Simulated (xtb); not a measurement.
xtb input (GFN2-xTB):

```bash
xtb mol.xyz --gfn 2 --sp --chrg 0 --uhf 1
```
mol.xyz:
```
3

Lu     0.21004410    -0.00369747     0.26207633
Cl     1.22691903     0.36887417    -1.87704844
Cl    -2.10416203    -0.35343178     0.78249436
```

Output:

```
-----------------------------------------------------------
     |                   =====================                   |
     |                           x T B                           |
     |                   =====================                   |
     |                         S. Grimme                         |
     |          Mulliken Center for Theoretical Chemistry        |
     |                    University of Bonn                     |
      -----------------------------------------------------------

   xtb is free software: you can redistribute it and/or modify it under
   the terms of the GNU Lesser General Public License as published by
   the Free Software Foundation, either version 3 of the License, or
   (at your option) any later version.

   xtb is distributed in the hope that it will be useful,
   but WITHOUT ANY WARRANTY; without even the implied warranty of
   MERCHANTABILITY or FITNESS FOR A PARTICULAR PURPOSE.  See the
   GNU Lesser General Public License for more details.

   Cite this work as:
   * C. Bannwarth, E. Caldeweyher, S. Ehlert, A. Hansen, P. Pracht,
     J. Seibert, S. Spicher, S. Grimme, WIREs Comput. Mol. Sci., 2020, 11,
     e01493. DOI: 10.1002/wcms.1493

   for GFN2-xTB:
   * C. Bannwarth, S. Ehlert and S. Grimme., J. Chem. Theory Comput., 2019,
     15, 1652-1671. DOI: 10.1021/acs.jctc.8b01176
   for GFN1-xTB:
   * S. Grimme, C. Bannwarth, P. Shushkov, J. Chem. Theory Comput., 2017,
     13, 1989-2009. DOI: 10.1021/acs.jctc.7b00118
   for GFN0-xTB:
   * P. Pracht, E. Caldeweyher, S. Ehlert, S. Grimme, ChemRxiv, 2019, preprint.
     DOI: 10.26434/chemrxiv.8326202.v1
   for GFN-FF:
   * S. Spicher and S. Grimme, Angew. Chem. Int. Ed., 2020, 59, 15665-15673.
     DOI: 10.1002/anie.202004239

   for ALPB and GBSA implicit solvation:
   * S. Ehlert, M. Stahn, S. Spicher, S. Grimme, J. Chem. Theory Comput.,
     2021, 17, 4250-4261. DOI: 10.1021/acs.jctc.1c00471

   for ddCOSMO and CPCM-X implicit solvation:
   * M. Stahn, S. Ehlert, S. Grimme, J. Phys. Chem. A,
     2023, XX, XXXX-XXXX. DOI: 10.1021/acs.jpca.3c04382

   for DFT-D4:
   * E. Caldeweyher, C. Bannwarth and S. Grimme, J. Chem. Phys., 2017,
     147, 034112. DOI: 10.1063/1.4993215
   * E. Caldeweyher, S. Ehlert, A. Hansen, H. Neugebauer, S. Spicher,
     C. Bannwarth and S. Grimme, J. Chem. Phys., 2019, 150, 154122.
     DOI: 10.1063/1.5090222
   * E. Caldeweyher, J.-M. Mewes, S. Ehlert and S. Grimme, Phys. Chem. Chem. Phys.
     2020, 22, 8499-8512. DOI: 10.1039/D0CP00502A

   for sTDA-xTB:
   * S. Grimme and C. Bannwarth, J. Chem. Phys., 2016, 145, 054103.
     DOI: 10.1063/1.4959605

   in the mass-spec context:
   * V. Asgeirsson, C. Bauer and S. Grimme, Chem. Sci., 2017, 8, 4879.
[...]
        13                         -0.3048614              -8.2957
        14                         -0.2775363              -7.5521
       ...                                ...                  ...
        27                          0.6262813              17.0420
      -------------------------------------------------------------
                  HL-Gap            0.0304551 Eh            0.8287 eV
             Fermi-level           -0.3550447 Eh           -9.6613 eV

 SCC (total)                   0 d,  0 h,  0 min,  0.015 sec
 SCC setup                      ...        0 min,  0.000 sec (  1.473%)
 Dispersion                     ...        0 min,  0.000 sec (  0.362%)
 classical contributions        ...        0 min,  0.000 sec (  0.484%)
 integral evaluation            ...        0 min,  0.001 sec (  9.600%)
 iterations                     ...        0 min,  0.010 sec ( 69.175%)
 molecular gradient             ...        0 min,  0.003 sec ( 17.325%)
 printout                       ...        0 min,  0.000 sec (  1.293%)

         :::::::::::::::::::::::::::::::::::::::::::::::::::::
         ::                     SUMMARY                     ::
         :::::::::::::::::::::::::::::::::::::::::::::::::::::
         :: total energy             -10.144907488531 Eh    ::
         :: gradient norm              0.019919432586 Eh/a0 ::
         :: HOMO-LUMO gap              0.828725481640 eV    ::
         ::.................................................::
         :: SCC energy               -10.150635999063 Eh    ::
         :: -> isotropic ES            0.031591530036 Eh    ::
         :: -> anisotropic ES          0.002530615993 Eh    ::
         :: -> anisotropic XC         -0.005014783652 Eh    ::
         :: -> dispersion             -0.001588057490 Eh    ::
         :: repulsion energy           0.005728510532 Eh    ::
         :: add. restraining           0.000000000000 Eh    ::
         :: total charge              -0.000000000001 e     ::
         :::::::::::::::::::::::::::::::::::::::::::::::::::::

           -------------------------------------------------
          |                Property Printout                |
           -------------------------------------------------

    * Orbital Energies and Occupations

         #    Occupation            Energy/Eh            Energy/eV
      -------------------------------------------------------------
         1        2.0000           -1.0985899             -29.8942
         2        2.0000           -1.0642474             -28.9596
         3        2.0000           -0.4970112             -13.5244
         4        2.0000           -0.4568646             -12.4319
         5        2.0000           -0.4496420             -12.2354
         6        2.0000           -0.4425920             -12.0435
         7        2.0000           -0.4338613             -11.8060
         8        2.0000           -0.4338024             -11.8044
         9        1.0000           -0.3386721              -9.2157 (HOMO)
        10                         -0.3082170              -8.3870 (LUMO)
        11                         -0.3081901              -8.3863
        12                         -0.3072381              -8.3604
        13                         -0.3048614              -8.2957
        14                         -0.2775363              -7.5521
        15                         -0.1175889              -3.1998
        16                          0.0295221               0.8033
        17                          0.0305322               0.8308
        18                          0.0319294               0.8688
        19                          0.0322800               0.8784
        20                          0.0325251               0.8851
       ...                                ...                  ...
        27                          0.6262813              17.0420
      -------------------------------------------------------------
                  HL-Gap            0.0304551 Eh            0.8287 eV
             Fermi-level           -0.3550447 Eh           -9.6613 eV

     #   Z          covCN         q      C6AA      α(0)
     1  71 Lu       1.453     0.544   241.370    33.175
     2  17 Cl       0.727    -0.272   107.517    15.860
     3  17 Cl       0.727    -0.272   107.517    15.860

 Mol. C6AA /au·bohr⁶  :       1289.202546
 Mol. C8AA /au·bohr⁸  :     116551.555894
 Mol. α(0) /au        :         64.895146

Wiberg/Mayer (AO) data.
largest (>0.10) Wiberg bond orders for each atom

 ---------------------------------------------------------------------------
     #   Z sym  total        # sym  WBO       # sym  WBO       # sym  WBO
 ---------------------------------------------------------------------------
     1  71 Lu   2.258 --     2 Cl   1.129     3 Cl   1.129
     2  17 Cl   1.255 --     1 Lu   1.129     3 Cl   0.126
     3  17 Cl   1.255 --     1 Lu   1.129     2 Cl   0.126
 ---------------------------------------------------------------------------

Topologies differ in total number of bonds
Writing topology from bond orders to xtbtopo.mol

molecular dipole:
                 x           y           z       tot (Debye)
 q only:        0.666      -0.012       0.831
   full:        0.251      -0.004       0.313       1.019
molecular quadrupole (traceless):
                xx          xy          yy          xz          yz          zz
 q only:       -3.606      -1.744       4.524       5.911       1.408      -0.918
  q+dip:       -3.794      -1.814       4.914       5.873       1.473      -1.120
   full:       -5.439      -2.537       7.519       7.359       2.086      -2.081

           -------------------------------------------------
          | TOTAL ENERGY              -10.144907488531 Eh   |
          | GRADIENT NORM               0.019919432586 Eh/α |
          | HOMO-LUMO GAP               0.828725481640 eV   |
Note: The following floating-point exceptions are signalling: IEEE_UNDERFLOW_FLAG IEEE_DENORMAL
normal termination of xtb
           -------------------------------------------------

------------------------------------------------------------------------
------------------------------------------------------------------------
 total:
 SCF:
```
